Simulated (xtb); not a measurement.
Here is a job for xtb.
```
$ xtb mol.xyz --gfn 2 --chrg -1 --uhf 1 --json

# file mol.xyz
2

Br     0.70040000     0.00000000     0.00000000
H     -0.70040000     0.00000000     0.00000000
```

Q: What does this run give for the total energy, partial charges in atom order?

A: 
The total energy is -4.6001 Eh and the partial charges in atom order is Br1 -0.85, H2 -0.15.
